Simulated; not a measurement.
`BO[Si](O)(O)O` + `C[SiH2]CF` → `BC[SiH2]CF` + `O[Si](O)(O)O`  (formal exchange of groups at a B–O bond)

Isolated molecules relaxed with PBE0-D4/def2-TZVP; ΔE leaves out vibrations. CBS: MP2 limit from def2 TZ/QZ plus the TZ coupled-cluster correction, frozen cores. This one scheme is used for every species. Functionals use def2-TZVPP. One conformer a species, not always the lowest.

Is it downhill or uphill in electronic energy at CCSD(T)/CBS, and by how much? (Estimate.)

The program gave: Uphill: ΔE = +109.4 kJ/mol.

What do these levels give: PBE-D4, B2PLYP, PBE, BLYP, PBE0, LC-ωPBE, HF/def2-SVP, HF/def2-TZVPP, CCSD(T)/def2-TZVPP, HF/def2-QZVPP, MP2/def2-QZVPP, HF/CBS(def2)? (An estimate is asked.)

The calculation gave: PBE-D4 104.6, B2PLYP 115.1, PBE 104.6, BLYP 116.3, PBE0 105.4, LC-ωPBE 107.6, HF/def2-SVP 132.1, HF/def2-TZVPP 124.0, CCSD(T)/def2-TZVPP 110.9, HF/def2-QZVPP 125.3, MP2/def2-QZVPP 109.1, HF/CBS(def2) 125.4 kJ/mol.

Largest T1 diagnostic among the species: 0.012.

Leaving LDA and LC-ωPBE aside and taking each functional with its dispersion term where it has one, the values, not all of them listed here, spread over 14.6 kJ/mol, from revPBE-D4 to BHLYP-D4. At CCSD(T), def2-SVP lies +20.7 kJ/mol from the extrapolated value and def2-TZVPP +1.5 kJ/mol. In def2-TZVPP, CCSD(T) changes the Hartree–Fock value by −13.1 kJ/mol (the triples alone add −1.0 kJ/mol) and MP2 changes it by −14.5 kJ/mol.

Wall times of runs on species here (9 to 13 atoms): revPBE-D4/def2-TZVPP single point (4 runs), 2.3 to 3.4 s each on 2 to 4 threads; CCSD(T)/def2-TZVPP single point (4 runs), 10 s to 8.8 min each on 2 to 4 threads, plus one NVIDIA H100 GPU for one of the runs. They ran on Arm Neoverse V1 or Arm Neoverse V2 (where recorded). Some hosts and some GPUs were shared, so the times are rough. The program was a development build.
